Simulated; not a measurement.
Ideal-gas functions of `N[Si]1(Br)[O][AlH]1` at 800 K and 1 bar, from a frequency run at PBE0-D4/def2-TZVP.

Molar mass 168.0 g/mol, point group C1 (symmetry number 1), electronic degeneracy 1, moments of inertia 138.324, 426.881, 523.069 u Å². Harmonic wavenumbers (cm⁻¹, unscaled): 111, 146, 208, 227, 254, 302, 360, 403, 432, 558, 698, 800, 842, 956, 1564, 1929, 3618, 3725.

Use S(trans) = R[1.5 ln M + 2.5 ln T − 1.1517]; rotational temperatures θ = 24.2544 K / I; S(rot) = R[ln(√π/σ · √(T³/θAθBθC)) + 1.5]; for each mode x = 1.438777 ν̃/T, S = R[x/(eˣ − 1) − ln(1 − e⁻ˣ)] and H = RT x/(eˣ − 1); 1 cm⁻¹ = 0.0119627 kJ/mol; R = 8.31446 J/(mol·K).

Q: By hand: the entropy, in J/(mol·K).

A: Translation 193.3. Rotation: θ = 0.1753, 0.0568, 0.0464 K, giving 132.5. Vibration, mode by mode: 21.73, 19.46, 16.54, 15.82, 14.90, 13.49, 12.07, 11.17, 10.62, 8.63, 6.95, 5.97, 5.62, 4.76, 2.01, 1.19, 0.09, 0.08, in all 171.1. Electronic 0.0. Sum 496.9 J/(mol·K).

Q: By hand: H − E and G − E in kJ/mol, counted from the electronic energy.

A: Zero-point energy ½ × 17133 × 0.0119627 = 102.5; thermal vibration 64.2; translation, rotation and pV give 4 RT = 26.6. H − E = 193.3 kJ/mol, and G − E = 193.3 − 800 × 496.9/1000 = -204.2 kJ/mol.

Vibration gives 34 % of the entropy, 41.2 J/(mol·K) of it from the modes under 150 cm⁻¹: soft modes count most, and the harmonic formula is weakest for them. The sum counts one conformer and one mirror image; others add a mixing term.

Wall-clock times of runs on this molecule (8 atoms): PBE0-D4/def2-TZVP relaxation, 31 s; PBE0-D4/def2-TZVP vibrational analysis, 95 s. They ran on 4 threads (processor not recorded). The program was a development build.
